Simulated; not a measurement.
Reactions of CH₈Si₂Te, SMILES `[SiH3]C[SiH2][TeH]`.

Calculated with an electronic-structure code (gas phase, PBE0-D4/def2-TZVP geometries, no zero-point term in ΔE). CCSD(T)/CBS adds triple-zeta CCSD(T) − MP2 to the extrapolated MP2 energy (def2 sets, frozen cores). This one scheme is used for every species. Elements past krypton have def2 core potentials. For Ge, I, Se, Te outer-core shells are correlated without core-valence functions, which leaves a few kJ/mol of doubt a bond. Scalar relativity is left out up to krypton. Each species was taken in one conformer, which may not be the lowest.

| reaction | MP2/CBS(def2) (kJ/mol) |
| --- | --- |
| `[SiH3]C[SiH2][TeH]` + NH₃ → `N[SiH2][TeH]` + `C[SiH3]` | -40 |
| `[SiH3]C[SiH2][TeH]` + `OC(F)[SiH2][SiH3]` → `FC([SiH3])[SiH2][SiH3]` + `OC[SiH2][TeH]` | 89 |
| `[SiH3]C[SiH2][TeH]` + `[CH3][GeH2][I]` → `[SiH3]C[SiH2]I` + `[CH3][GeH2][TeH]` | -7 |
| `[SiH3]C[SiH2][TeH]` + `NB[SeH]` → `[SiH3]NB[SeH]` + `C[SiH2][TeH]` | -38 |
| `[SiH3]C[SiH2][TeH]` + `CCCF` → `F[SiH2]C[SiH3]` + `CCC[TeH]` | -125 |
| `[SiH3]C[SiH2][TeH]` + `N=C(O)F` → `N=C(F)O[SiH3]` + `C[SiH2][TeH]` | -60 |
| `[SiH3]C[SiH2][TeH]` + `CB1CN1` → `CB1CN1[SiH3]` + `C[SiH2][TeH]` | -70 |
| `[SiH3]C[SiH2][TeH]` + H₂S → `[SiH3]CS` + `[SiH3][TeH]` | 73 |
| `[SiH3]C[SiH2][TeH]` + `C#CCOC` → `C#CC[TeH]` + `CO[SiH2]C[SiH3]` | -83 |
| `[SiH3]C[SiH2][TeH]` + H–F → `F[SiH2]C[SiH3]` + H₂Te | -57 |

**Question.** Give the CCSD(T)/CBS values in the same order. (Estimate.)

**Answer.** The calculation gave: -41, 83, -6, -39, -118, -61, -69, 70, -78, -67 kJ/mol.

Largest T1 diagnostic: 0.013, for `N=C(F)O[SiH3]`.

Wall times of runs on species here (2 to 15 atoms): PBE0-D4/def2-TZVP relaxation (28 runs), 0.6 s to 2.2 min each on 2 to 4 threads, plus one NVIDIA H100 GPU for 2 of the runs; PBE0-D4/def2-TZVP vibrational analysis (18 runs), 1.2 s to 3.4 min each on 2 to 4 threads. They ran on various AMD EPYC, Arm Neoverse and Intel Xeon processors (where recorded). Some hosts and some GPUs were shared, so the times are rough. The program was a development build.
